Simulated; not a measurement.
The numbers below are computed, except where a source is named.
Question: Mean orbital radii <r> (bohr) of the curium ion Cm3+, [Rn] 5f7, of relativity; Dirac values are averaged over j with weights 2j + 1. Spin-unpolarised spherical Kohn-Sham, PBE, point nucleus unless stated (finite: rms radius 5.8153 fm), a radial shooting solver on a logarithmic mesh with Libxc functionals. A level marked "c x" has the speed of light scaled by that factor and shares open shells by 2j + 1; other Dirac levels either fill j = l - 1/2 first or share by 2j + 1.

| shell | non-rel. |
|---|---|
| 4s | 0.3457 |
| 4p | 0.3444 |
| 4d | 0.3389 |
| 4f | 0.3225 |
| 5s | 0.7049 |
| 5p | 0.7320 |
| 5d | 0.8047 |
| 6s | 1.566 |
| 6p | 1.740 |
| 5f | 1.107 |
| 6d (empty) | 2.338 |
| 7s (empty) | 3.479 |

Give the values at the level "Dirac, 2j+1 shares, finite nucleus".

Answer: 
shell       Dirac, 2j+1 shares, finite nucleus  change of magnitude (%)
4s                                      0.2987                   -13.60
4p                                      0.3212                    -6.74
4d                                      0.3353                    -1.08
4f                                      0.3280                    +1.73
5s                                      0.6142                   -12.87
5p                                      0.6883                    -5.97
5d                                      0.8062                    +0.18
6s                                       1.344                   -14.14
6p                                       1.641                    -5.72
5f                                       1.205                    +8.86
6d (empty)                               2.413                    +3.19
7s (empty)                               3.093                   -11.07

Of two timed runs behind this, the shorter took 0.15 s of wall time and the longer 0.2 s, on one thread of Arm Neoverse V2. The hosts were shared with other jobs, which can slow a run.
